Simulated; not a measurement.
Computed with an electronic-structure code on PBE0-D4/def2-TZVP structures; ΔE is electronic, products minus reactants. CCSD(T)/CBS is the MP2 limit (def2-TZVPP, def2-QZVPP) plus CCSD(T) − MP2 in def2-TZVPP, frozen cores. This one scheme is used for every species. DFT in def2-TZVPP. B3LYP here is the variant with VWN-RPA as its local correlation; programs differ in this. def2 core potentials past Kr. For Y outer-core shells are correlated without core-valence functions, which leaves a few kJ/mol of doubt a bond. One conformer a species, not always the lowest.

Reaction (ligand exchange at a Y–N bond): `C[O][Y]([NH2])[O]C` + HCl → `C[O][Y]([Cl])[O]C` + NH₃

`C[O][Y]([NH2])[O]C`:

Cartesian coordinates in Å:
```
C 1.584 -1.099 2.507
O 0.773 -0.434 1.603
Y -0.368 0.456 0.179
N -1.665 2.054 0.816
O -0.399 -0.026 -1.793
C -0.342 -0.434 -3.115
H 1.492 -2.189 2.407
H 2.643 -0.847 2.359
H 1.327 -0.841 3.544
H -2.294 2.596 0.235
H -1.770 2.417 1.757
H 0.395 -1.236 -3.262
H -0.061 0.396 -3.778
H -1.314 -0.812 -3.460
```

HCl:

Cartesian coordinates in Å:
```
Cl 0.401 0.240 -0.436
H -0.401 -0.240 0.436
```

`C[O][Y]([Cl])[O]C`:

```xyz
12

C     1.870   -1.412    1.743
O     0.776   -0.619    1.424
Y    -0.785    0.507    0.867
Cl   -2.349    1.464    2.563
O    -1.070    0.823   -1.092
C    -1.215    0.997   -2.461
H     1.607   -2.161    2.500
H     2.690   -0.806    2.148
H     2.249   -1.942    0.861
H    -0.593    0.288   -3.022
H    -2.257    0.849   -2.770
H    -0.922    2.011   -2.762
```

NH₃:

Z-matrix (Å, degrees):
```
N
H 1 1.013
H 1 1.013 2 107.1
H 1 1.013 2 107.1 3 -114.5
```

```csv
species,B3LYP-D4 energy (Eh)
`C[O][Y]([NH2])[O]C`,-324.85632
HCl,-460.83661
`C[O][Y]([Cl])[O]C`,-729.15909
NH₃,-56.58929
```

Work out ΔE.

ΔE = (-729.15909) + (-56.58929) − (-324.85632) − (-460.83661) = -0.05545 Eh = -34.8 kcal/mol. CCSD(T)/CBS gives -35.1 kcal/mol.

Largest T1 diagnostic among the species: 0.014.

In def2-TZVPP, CCSD(T) changes the Hartree–Fock value by +5.9 kcal/mol (the triples alone add +0.5 kcal/mol) and MP2 changes it by +5.4 kcal/mol. From PBE to PBE0 (25 % exact exchange), in def2-TZVPP and without D4, ΔE moves by −1.9 kcal/mol.

Wall-clock times of runs on species here (2 to 14 atoms): PBE0-D4/def2-TZVPP single point (4 runs), 0.2 to 6.5 s each on 2 threads, plus one NVIDIA H100 GPU for 2 of the runs; CCSD(T)/def2-TZVPP single point (4 runs), 0.25 to 14 s each on 2 threads, plus one NVIDIA H100 GPU for 2 of the runs; MP2/def2-QZVPP single point (2 runs), 3.5 to 7.5 s each on one NVIDIA H100 GPU, with 2 threads; PBE0-D4/def2-TZVP relaxation (4 runs), 0.65 to 57 s each on 2 threads, plus one NVIDIA H100 GPU for 2 of the runs. The processor was AMD EPYC 7R13 (where recorded). Some hosts and some GPUs were shared with other jobs. The program was a development build.
